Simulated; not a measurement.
C2H8AlNSi, SMILES `C[N]1[AlH][CH]1[SiH3]`. Charge 0, multiplicity 1.

Cartesian coordinates in Å:
```
C 0.4934 -1.8068 0.0077
N -0.5550 -0.8552 0.1585
Al -1.9768 0.0148 0.5781
C -0.5060 0.4680 -0.5807
Si 0.7722 1.7159 -0.0693
H 0.6033 -2.1282 -1.0379
H 1.4645 -1.4031 0.3265
H 0.2836 -2.6930 0.6118
H -3.3248 0.0242 1.3811
H -0.6291 0.3729 -1.6676
H 2.1864 1.3675 -0.4051
H 0.4791 3.0266 -0.7156
H 0.7093 1.8963 1.4127
```

**Question.** What are the harmonic wavenumbers in cm⁻¹ at PBE0-D4/def2-TZVP (finite differences of forces, unscaled)? (An estimate is asked.)

**Answer.** The calculation gave: 108, 132, 141, 181, 248, 323, 430, 474, 532, 590, 677, 692, 754, 879, 916, 942, 959, 962, 1135, 1163, 1237, 1351, 1443, 1471, 1496, 1987, 2175, 2180, 2204, 2984, 3010, 3025, 3103.

**Question.** Is this a minimum?

**Answer.** Yes, all 33 modes are real.

**Question.** Give the ideal-gas thermochemistry at 298.15 K and 1 bar (rigid rotor, harmonic oscillator; point group C1, symmetry number 1).

**Answer.** Zero-point energy 238.7 kJ/mol; H(298) − E = 261.9 kJ/mol; entropy 359.4 J/(mol·K), of which translation 166.4, rotation 114.6, vibration 78.4; G(298) − E = 154.8 kJ/mol.

Wall-clock times of runs on this molecule (13 atoms): PBE0-D4/def2-TZVP relaxation, 39 s; PBE0-D4/def2-TZVP vibrational analysis, 4.5 min. They ran on 4 threads (processor not recorded). The program was a development build.
